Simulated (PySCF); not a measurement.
# Correlation energy of F²⁺ (fluorine, charge +2)

[He] 2s2 2p3, high-spin 4S determinant. Computed with PySCF 2.14 in aug-cc-pVTZ with one added diffuse shell each of s, p, d, f type (6s5p4d3f, 62 functions), with the non-relativistic Hamiltonian (point nucleus). Frozen: 1s2; 5 electrons correlated.

```csv
level,correlation energy (mhartree)
CCSD,-113.93
(T),-1.20
CCSD(T),-115.13
```

Diagnostics: T1 = 0.0028, D1 = 0.0062, largest double amplitude 0.026.

Cost of the coupled-cluster step: roughly 2.7 core-seconds, for 5 correlated electrons.
